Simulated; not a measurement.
Values are calculated unless marked as measured or tabulated.
Species: Np. Configuration: [Rn] 5f4 6d1 7s2.

Code: a radial shooting solver on a logarithmic mesh with Libxc functionals. Model: Dirac Kohn-Sham, PBEsol, spin-unpolarised, spherical densities, finite nucleus; open shells are shared between the two j in proportion to 2j + 1; Fermi nuclear charge, rms radius 5.7436 fm.

Energy parts (hartree):
total: -28852.9742
kinetic: 35484.1697
electron-nucleus: -74602.2984
Hartree: 10746.1286
exchange-correlation: -480.9741

Orbitals (lengths in bohr, moments of r in powers of bohr; r(max) is where P^2 peaks; r(90%) holds 90 % of the orbital's charge):
| orbital | occ. | eigenvalue (hartree) | r(90%) | r(max) | <r^4> |
|---|---|---|---|---|---|
| 1s1/2 | 2 | -4362.054 | 0.0249 | 0.007975 | 1.855e-07 |
| 2s1/2 | 2 | -818.1352 | 0.0881 | 0.04779 | 0.00002502 |
| 2p1/2 | 2 | -790.1382 | 0.0762 | 0.03398 | 0.00001423 |
| 2p3/2 | 4 | -641.7992 | 0.0899 | 0.04304 | 0.00002735 |
| 3s1/2 | 2 | -207.2888 | 0.214 | 0.1349 | 0.0008893 |
| 3p1/2 | 2 | -194.3428 | 0.206 | 0.1247 | 0.0007512 |
| 3p3/2 | 4 | -160.0712 | 0.232 | 0.1427 | 0.001209 |
| 3d3/2 | 4 | -139.2923 | 0.207 | 0.1096 | 0.0007630 |
| 3d5/2 | 6 | -132.3755 | 0.214 | 0.1144 | 0.0008739 |
| 4s1/2 | 2 | -53.17139 | 0.451 | 0.3001 | 0.01796 |
| 4p1/2 | 2 | -47.28062 | 0.453 | 0.2958 | 0.01821 |
| 4p3/2 | 4 | -38.29316 | 0.505 | 0.3306 | 0.02804 |
| 4d3/2 | 4 | -28.83943 | 0.512 | 0.3182 | 0.02925 |
| 4d5/2 | 6 | -27.19105 | 0.527 | 0.3281 | 0.03294 |
| 4f5/2 | 6 | -14.75695 | 0.534 | 0.2783 | 0.03450 |
| 4f7/2 | 8 | -14.32329 | 0.542 | 0.2826 | 0.03654 |
| 5s1/2 | 2 | -11.90050 | 0.923 | 0.6218 | 0.3201 |
| 5p1/2 | 2 | -9.58609 | 0.966 | 0.6388 | 0.3823 |
| 5p3/2 | 4 | -7.42532 | 1.08 | 0.7109 | 0.5947 |
| 5d3/2 | 4 | -4.01822 | 1.23 | 0.7664 | 1.000 |
| 5d5/2 | 6 | -3.69657 | 1.27 | 0.7900 | 1.142 |
| 5f5/2 | 1.71429 | -0.17371 | 2.27 | 1.011 | 14.56 |
| 5f7/2 | 2.28571 | -0.13826 | 2.37 | 1.031 | 18.01 |
| 6s1/2 | 2 | -1.82393 | 2.05 | 1.320 | 7.716 |
| 6p1/2 | 2 | -1.14953 | 2.32 | 1.438 | 12.66 |
| 6p3/2 | 4 | -0.79629 | 2.69 | 1.635 | 22.86 |
| 6d3/2 | 0.4 | -0.09646 | 4.93 | 2.292 | 267.8 |
| 6d5/2 | 0.6 | -0.07738 | 5.33 | 2.427 | 368.8 |
| 7s1/2 | 2 | -0.15940 | 5.83 | 3.419 | 501.0 |

The highest occupied level is 6d5/2 at -2.106 eV. For comparison, the ionisation energy in NIST's Atomic Spectra Database is 6.266 eV (measured). In exact Kohn-Sham theory the highest level is minus the ionisation energy, but local and semilocal functionals leave it too shallow, through self-interaction and a potential that decays too fast; potentials with the right tail come closer. The density falls to 0.001 e/bohr^3 at r = 5.33 bohr. Summed over all electrons, <r^2> = 102.7 bohr^2, which gives a Langevin (diamagnetic) susceptibility term of -81.4 x 10^-6 cm^3/mol. The electron density at the nucleus is 6.745e+06 e/bohr^3.

Beside tabulated values, note that spin-unpolarised runs miss the spin-polarisation part of the exchange energy of open shells.

Timing: the run behind this needed 0.43 s (wall time) on one thread (processor not recorded).
